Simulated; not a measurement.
`CC[O][InH2]` → `OC[CH2][InH2]`  (isomerisation)

Isolated molecules relaxed with PBE0-D4/def2-TZVP; ΔE leaves out vibrations. CCSD(T)/CBS adds triple-zeta CCSD(T) − MP2 to the extrapolated MP2 energy (def2 sets, frozen cores). DFT in def2-TZVPP. Elements past krypton have def2 core potentials. For In outer-core shells are correlated without core-valence functions, which leaves a few kJ/mol of doubt a bond. One conformer a species, not always the lowest. Close contacts that the SMILES don't draw, and that count in the energies: In···O 2.48 Å in `OC[CH2][InH2]`.

CCSD(T)/CBS gives +8.6 kcal/mol.

Problem. Another level gave +12.6 kcal/mol. Which?
A. B97M-V/def2-TZVPP
B. BLYP/def2-TZVPP
C. PBE-D4/def2-TZVPP
D. CCSD/def2-TZVPP

Solution. B. BLYP 12.6, B97M-V 11.1, CCSD/def2-TZVPP 8.3, PBE-D4 9.8 kcal/mol.

Problem. What do rigid-rotor, harmonic-oscillator terms from PBE0-D4/def2-TZVP frequencies (298.15 K, 1 bar) make of the CCSD(T)/CBS value? (An estimate is asked.)

Solution. The program gave: ΔZPE = +0.1 kcal/mol, ΔH = +8.5 kcal/mol, ΔS = -13 J/(mol·K), ΔG = +9.5 kcal/mol. Modes under 50 cm⁻¹ make the entropy rough.

Largest T1 diagnostic among the species: 0.016.

In def2-TZVPP, CCSD(T) changes the Hartree–Fock value by −3.4 kcal/mol (the triples alone add −0.1 kcal/mol) and MP2 changes it by −3.9 kcal/mol. From r2SCAN to r2SCAN0 (25 % exact exchange), in def2-TZVPP and without D4, ΔE moves by −1.2 kcal/mol.

CCSD(T)/CBS has its own doubt, a few kJ/mol and more with outer-core shells, so smaller differences from it don't rank the levels.

Wall times of runs on species here (11 atoms): PBE-D4/def2-TZVPP single point (2 runs), 2.4 to 3.6 s each; B97M-V/def2-TZVPP single point (2 runs), 9.5 to 12 s each; PBE0-D4/def2-TZVP relaxation (2 runs), 29 to 39 s each; PBE0-D4/def2-TZVP vibrational analysis (2 runs), 2.3 to 5.3 min each. They ran on 2 to 4 threads of Arm Neoverse V2 (where recorded). Some hosts were shared with other jobs. The program was a development build.
